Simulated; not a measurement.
Start from `CO[SiH2]CCl` and change one element to get `CO[SiH2]CF`.

PBE0-D4/def2-TZVP geometries, multiplicity 1. Each molecule was computed in one conformer, which needn't be the lowest.

| property | `CO[SiH2]CCl` |
| --- | --- |
| HOMO energy (PBE/def2-TZVPP) / eV | -6.41 |
| HOMO energy (B3LYP/def2-TZVPP) / eV | -7.58 |
| LUMO energy (PBE0/def2-TZVPP) / eV | 0.21 |
| LUMO energy (PBE/def2-TZVPP) / eV | -0.80 |
| HOMO–LUMO gap (B3LYP/def2-TZVPP) / eV | 7.55 |
| HOMO energy (ωB97M-V/def2-TZVPP) / eV | -10.07 |

(1) Give the same properties after the change, and the shifts. (An estimate is asked.)

Answers

(1) The calculation gave: 
```
                             property  `CO[SiH2]CF`  shift
    HOMO energy (PBE/def2-TZVPP) / eV         -6.47  -0.06
  HOMO energy (B3LYP/def2-TZVPP) / eV         -7.77  -0.19
   LUMO energy (PBE0/def2-TZVPP) / eV          0.45   0.24
    LUMO energy (PBE/def2-TZVPP) / eV         -0.48   0.32
HOMO–LUMO gap (B3LYP/def2-TZVPP) / eV          7.98   0.43
HOMO energy (ωB97M-V/def2-TZVPP) / eV        -10.31  -0.24
```

With PBE0 the HOMO falls by 0.18 eV and the LUMO rises by 0.24 eV, so the gap widens by about 0.42 eV. PBE moves the HOMO by -0.06 eV and ωB97M-V by -0.24 eV.

Positive LUMOs are unbound, so they and the gaps depend on the basis.

B3LYP here is the variant with VWN-RPA as its local correlation; programs differ in this.

Wall times of runs on species here (12 atoms): PBE0-D4/def2-TZVPP single point (2 runs), 2.3 to 3.3 s each; B97M-V/def2-TZVPP single point, 11 s; wB97M-V/def2-TZVPP single point (2 runs), 9 to 12 s each; PBE0-D4/def2-TZVP relaxation (2 runs), 31 to 41 s each; PBE0-D4/def2-TZVP vibrational analysis, 2.7 min. They ran on 4 threads of Arm Neoverse V2. The hosts were shared, so the times are rough. The program was a development build.
